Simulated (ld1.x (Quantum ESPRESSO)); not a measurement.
Building the TM potential for radon (BP86, scalar-relativistic).

```json
{
  "Element": "Rn (Z = 86)",
  "Generator": "ld1.x (Quantum ESPRESSO) 7.5",
  "Type": "norm-conserving Troullier–Martins (Kleinman–Bylander form)",
  "Functional": "BP86",
  "Relativity": "scalar-relativistic",
  "Frozen core": "[Xe] 4f14",
  "Valence charge": "18",
  "Reference configuration": "5d10 6s2 6p5 (charge +1)",
  "Partial waves": "6s (bound): rc 1.25 bohr; 6p (bound): rc 1.55 bohr; 5d (bound): rc 1.80 bohr",
  "Local potential": "the d channel",
  "Core correction": "none"
}
```

All-electron outer shells of the reference configuration (BP86, scalar-relativistic, ld1.x):

| shell | level (eV) | outermost node (bohr) | outermost maximum (bohr) |
| --- | --- | --- | --- |
| 5p | -137.30 | 0.45 | 0.81 |
| 5d | -55.72 | 0.48 | 0.94 |
| 6s | -30.92 | 0.90 | 1.64 |
| 6p | -16.07 | 1.04 | 2.03 |

(1) Estimate the cutoffs (Ry, on a coarse ladder) from which the occupation-weighted sum of valence levels, in a spherical-Bessel basis at the reference potential, stays within 10 and 1 mRy of its value at 400 Ry.

(2) What does a ghost test show?

(3) Which valence shell sets the plane-wave cutoff?

(4) Tests: 5d10 6s2 6p6; 5d10 6s2 6p4; 5d10 6s2 6p3; 5d10 6s2 6p5.5; 5d10 6s1 6p6; 5d10 6s2 6p2; 5d9 6s2 6p6. Which has the largest error in its energy relative to the reference configuration, and how large is it?

Answers

(1) 160 Ry and 260 Ry.

(2) Ghost states, extra bound levels that the all-electron valence spectrum of the same l lacks: s at -102.5 eV, p at -35.9 eV. A true bound ghost makes a file unfit for plane-wave use.

(3) 6s: its level needs 230 Ry to come within 1 mRy, against 110 Ry for 6p.

(4) 5d9 6s2 6p6, with -604 meV (all-electron minus pseudo) on +41.48 eV.

Cost: the calculation behind this took 3.3 s of wall time on one thread (processor not recorded).
